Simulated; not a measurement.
Problem. Coherent X-ray form factor from a spherical all-electron density. Calculated with a radial shooting solver on a logarithmic mesh with Libxc functionals: scalar-relativistic Kohn-Sham, LDA (Slater exchange, VWN5 correlation), spin-polarised, spherical densities, finite nucleus; Fermi nuclear charge, rms radius of each element as measured or else 0.836 A^(1/3) + 0.57 fm.

| sin(theta)/lambda (1/angstrom) | f0 (electrons) |
|---|---|
| 0.05 | 64.829 |
| 0.1 | 64.320 |
| 0.15 | 63.490 |
| 0.2 | 62.362 |
| 0.25 | 60.970 |
| 0.3 | 59.352 |
| 0.4 | 55.603 |
| 0.5 | 51.451 |
| 0.6 | 47.194 |
| 0.8 | 39.181 |
| 1 | 32.463 |
| 1.25 | 26.015 |
| 1.5 | 21.409 |
| 2 | 16.068 |

The species is in the configuration that NIST lists as its ground one. Which atom or ion scatters so?

Solution. The radon ion Rn21+, [Kr] 4d10 4f14 5s2 5p3. Extrapolating in s^2 from the first two rows gives f0(0) = 65.0, near the electron count 65; among species with that count, the fall with angle is slower the higher Z, and the table is that of Z = 86; from so few rows the species is fixed only to a neighbour or two.

The run behind this took 0.25 s on one thread (processor not recorded).
